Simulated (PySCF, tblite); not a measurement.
Isomers of C7H15FSi, one GFN2-xTB conformer each. Single-point energies are computed at PBE0/pcSseg-1 (PySCF, gas phase, no added dispersion term), electronic only.

```
                            SMILES  GFN2-xTB relative energy (kcal/mol)
      CC[C@@H]1CC[SiH2][C@@H](F)C1                                  2.8
                 C=CCC[Si](C)(C)CF                                 45.5
CC[C@@](C)([SiH3])[C@@H]1C[C@@H]1F                                 21.9
                 C=CC[Si](F)(CC)CC                                  0.0
    CC1(C)C[C@@H]([SiH3])[C@]1(C)F                                  4.3
            C[C@H](CCF)C1C[SiH2]C1                                 18.5
```

Conformers: `[CH3:1][CH2:2][C@@H:3]1[CH2:4][CH2:5][SiH2:6][C@@H:7]([F:8])[CH2:9]1` with C1–C2–C3–C4 -168°, C2–C3–C4–C5 166°, C3–C4–C5–Si6 59°, C4–C5–Si6–C7 -43°, C5–Si6–C7–F8 -79°; `[CH2:1]=[CH:2][CH2:3][CH2:4][Si:5]([CH3:6])([CH3:7])[CH2:8][F:9]` with C1–C2–C3–C4 -113°, C2–C3–C4–Si5 -179°, C3–C4–Si5–C6 69°, C4–Si5–C8–F9 -176°; `[CH3:1][CH2:2][C@@:3]([CH3:4])([SiH3:5])[C@@H:6]1[CH2:7][C@@H:8]1[F:9]` with C1–C2–C3–C4 65°, C2–C3–C6–C7 -66°; `[CH2:1]=[CH:2][CH2:3][Si:4]([F:5])([CH2:6][CH3:7])[CH2:8][CH3:9]` with C1–C2–C3–Si4 -111°, C2–C3–Si4–F5 178°, C3–Si4–C6–C7 -73°, C3–Si4–C8–C9 -55°; `[CH3:1][C:2]1([CH3:3])[CH2:4][C@@H:5]([SiH3:6])[C@:7]1([CH3:8])[F:9]` with C1–C2–C4–C5 -99°, C2–C4–C5–Si6 -139°, C4–C5–C7–C8 -107°, C1–C2–C7–C5 100°; `[CH3:1][C@H:2]([CH2:3][CH2:4][F:5])[CH:6]1[CH2:7][SiH2:8][CH2:9]1` with C1–C2–C3–C4 75°, C2–C3–C4–F5 -74°, C1–C2–C6–C7 -60°, C2–C6–C7–Si8 -137°, C6–C7–Si8–C9 11°, C7–Si8–C9–C6 -11°, C2–C6–C9–Si8 137°.

Problem. What does PBE0/pcSseg-1 give for the same structures?

Solution. 
```csv
SMILES,PBE0/pcSseg-1 E (Eh),PBE0/pcSseg-1 (kcal/mol),GFN2-xTB (kcal/mol),point group
C=CC[Si](F)(CC)CC,-664.56559,0.0,0.0,C1
CC[C@@H]1CC[SiH2][C@@H](F)C1,-664.50788,36.2,2.8,C1
C=CCC[Si](C)(C)CF,-664.49555,44.0,45.5,C1
CC1(C)C[C@@H]([SiH3])[C@]1(C)F,-664.48337,51.6,4.3,C1
C[C@H](CCF)C1C[SiH2]C1,-664.47897,54.4,18.5,C1
CC[C@@](C)([SiH3])[C@@H]1C[C@@H]1F,-664.45389,70.1,21.9,C1
```

Both levels put the same isomer lowest; measured from each level's own lowest isomer, the values differ by up to 48.2 kcal/mol (CC[C@@](C)([SiH3])[C@@H]1C[C@@H]1F: 21.9 against 70.1). As drawn, the lowest has an Si–F bond and a C=C bond outside aromatic rings, which the highest lacks; the highest has a three-membered ring, which the lowest lacks.

Problem. Which frontier levels, dipoles and rotational constants go with these structures?

Solution. 
| SMILES | HOMO (eV, PBE0/pcSseg-1) | LUMO (eV) | dipole (D) | A, B, C (MHz) |
| --- | --- | --- | --- | --- |
| C=CC[Si](F)(CC)CC | -7.14 | 0.17 | 1.66 | 1401, 979.8, 814.6 |
| CC[C@@H]1CC[SiH2][C@@H](F)C1 | -7.69 | 1.04 | 1.69 | 2091, 942.6, 739.7 |
| C=CCC[Si](C)(C)CF | -7.39 | 0.39 | 1.59 | 2538, 549.0, 544.3 |
| CC1(C)C[C@@H]([SiH3])[C@]1(C)F | -7.85 | 0.87 | 1.51 | 1982, 991.7, 921.3 |
| C[C@H](CCF)C1C[SiH2]C1 | -7.87 | 0.44 | 1.61 | 3395, 591.1, 530.2 |
| CC[C@@](C)([SiH3])[C@@H]1C[C@@H]1F | -7.74 | 1.08 | 2.23 | 1714, 1146, 892.8 |

Problem. What happens when harmonic zero-point energies from GFN2-xTB frequencies are added?

Solution. 
| SMILES | ZPE (kcal/mol) | electronic (kcal/mol) | with ZPE (kcal/mol) |
| --- | --- | --- | --- |
| C=CC[Si](F)(CC)CC | 127.3 | 0.0 | 0.0 |
| CC[C@@H]1CC[SiH2][C@@H](F)C1 | 127.5 | 36.2 | 36.4 |
| C=CCC[Si](C)(C)CF | 125.7 | 44.0 | 42.3 |
| CC1(C)C[C@@H]([SiH3])[C@]1(C)F | 124.4 | 51.6 | 48.7 |
| C[C@H](CCF)C1C[SiH2]C1 | 126.6 | 54.4 | 53.6 |
| CC[C@@](C)([SiH3])[C@@H]1C[C@@H]1F | 124.8 | 70.1 | 67.5 |

The zero-point energies span 3.1 kcal/mol. The order is unchanged.

Wall times with 24 atoms in the input: PBE0/pcSseg-1 NMR shielding in PySCF (6 runs), 48 s to 2.5 min each. They ran on one thread of various Arm Neoverse and Intel Xeon processors. The times give a sense of scale. The hosts were shared with other jobs, which can slow a run.
